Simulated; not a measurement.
Values are calculated unless marked as measured or tabulated.
Question: These are the eigenvalues of the occupied orbitals of an atom or ion with whole-number occupations (hartree). Code: a radial shooting solver on a logarithmic mesh with Libxc functionals. Model: Dirac Kohn-Sham, Wu-Cohen GGA, spin-unpolarised, spherical densities, point nucleus.

orbital  eigenvalue
1s1/2     -5653.613
2s1/2     -1104.564
2p1/2     -1067.972
2p3/2     -816.3628
3s1/2     -288.5222
3p1/2     -272.0685
3p3/2     -212.3887
3d3/2     -187.8988
3d5/2     -176.7474
4s1/2     -78.27932
4p1/2     -70.66452
4p3/2     -54.24796
4d3/2     -42.65662
4d5/2     -39.80568
4f5/2     -24.53100
4f7/2     -23.72526
5s1/2     -18.49296
5p1/2     -15.30911
5p3/2     -10.94248
5d3/2      -6.39375
5d5/2      -5.75683
6s1/2      -2.83190
6p1/2      -1.86845
6p3/2      -1.19279
5f5/2      -0.71426
5f7/2      -0.61691
7s1/2      -0.39922
6d3/2      -0.28544

Which element is it, and in what charge state? The configuration may be excited. Open shells, if any, fill j = l - 1/2 first.

Answer: Z = 103, lawrencium, charge +1: Lr+ in [Rn] 5f14 7s1 6d1. The list shows which subshells hold electrons but not how many an open one holds; the 1s level, -5653.6 hartree, gives Z - s = 106.3 by -(Z - s)^2/2, which with screening and relativity narrows Z to a few neighbours, and the depths of the outer levels then fix element, charge and occupations together.

Time and hardware: the run behind this needed 0.27 s of wall time on one thread (processor not recorded).
